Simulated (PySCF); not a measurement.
**15N chemical shifts**

Level of theory: shieldings: GIAO PBE0/pcSseg-1, coordinates at the GFN2-xTB level, in PySCF 2.14 (isolated molecule, a single conformation, averaged over atoms made equivalent by symmetry, fast rotation or ring inversion, non-relativistic).

Shieldings were converted by a linear fit to measured shifts: 15N: δ = -148.07 − 0.921σ (rms 6.3 ppm, 71 shifts vs CH3NO2, solution or neat liquid). A few per cent of atoms miss by over 2 rms, more outside the fitted compound classes.

Task: Give the 15N shifts of `N#CC1CCCC1`.

Result: 
```csv
compound,environment,δ (ppm)
N#CC1CCCC1,nitrile nitrogen,-124.1
```

Task: Match the shifts -60.5, -116.2, -231.6, -328.4, -391.6 ppm to `N#CC/C=C\C=C/C(F)(F)F`, `FC(F)(F)Cc1cccnc1`, `C#C[C@@H]1CCCN1`, `N[SiH2][C@@H]1CCC[C@H]1F`, `Cc1ccc(C)[nH]1`.

Result: -60.5: FC(F)(F)Cc1cccnc1 (pyridine-type ring nitrogen); -116.2: N#CC/C=C\C=C/C(F)(F)F (nitrile nitrogen); -231.6: Cc1ccc(C)[nH]1 (pyrrole-type ring nitrogen); -328.4: C#C[C@@H]1CCCN1 (amine nitrogen); -391.6: N[SiH2][C@@H]1CCC[C@H]1F (nitrogen bonded to Si, 2 H).

Timing: 6 timed runs behind this (PBE0/pcSseg-1 NMR shielding; inputs of 16 to 20 atoms) needed 18 s to 1.9 min of wall time each (median 27 s), on one thread of Arm Neoverse V1 or Intel Xeon at 2.5 GHz (where recorded). Some hosts were shared, so the times are rough.
